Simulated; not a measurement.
All-electron atom: Zn V in [Ar] 3d8 (the NIST ground configuration). Calculated with a radial shooting solver on a logarithmic mesh with Libxc functionals: Dirac Kohn-Sham, OLYP, spin-unpolarised, spherical densities, point nucleus; open shells fill j = l - 1/2 first.

Radial electron density D(r) = 4 pi r^2 rho(r):

```
   r/bohr * D(r) (the largest magnitude, 41.8, reaches the edge; | marks zero)
 0.007132 |          *
 0.008171 |             *
 0.009287 |               *
  0.01064 |                   *
  0.01209 |                      *
  0.01385 |                          *
  0.01575 |                              *
  0.01804 |                                  *
   0.0205 |                                      *
  0.02349 |                                          *
   0.0267 |                                             *
  0.03035 |                                               *
  0.03477 |                                               *
  0.03951 |                                               *
  0.04527 |                                             *
  0.05145 |                                           *
  0.05895 |                                        *
    0.067 |                                      *
  0.07676 |                                      *
  0.08724 |                                       *
  0.09995 |                                          *
   0.1136 |                                              *
   0.1301 |                                                   *
   0.1479 |                                                      *
   0.1695 |                                                      *
   0.1926 |                                                   *
   0.2207 |                                            *
   0.2508 |                                    *
   0.2873 |                             *
   0.3266 |                         *
   0.3741 |                        *
   0.4252 |                          *
   0.4833 |                             *
   0.5537 |                               *
   0.6293 |                              *
    0.721 |                          *
   0.8195 |                     *
   0.9388 |               *
    1.067 |         *
    1.222 |     *
    1.389 |  *
    1.592 | *
    1.809 |*
    2.073 *
    2.356 *
    2.699 *
    3.068 *
    3.514 *
    3.994 *
```

D(r) has 3 maxima, at r = 0.0350, 0.159, 0.563 bohr, and minima at 0.0749, 0.359 bohr, inside which lie 2.10, 10.90 electrons.

Run time: the calculation behind this took 0.13 s of wall time on one thread (processor not recorded).
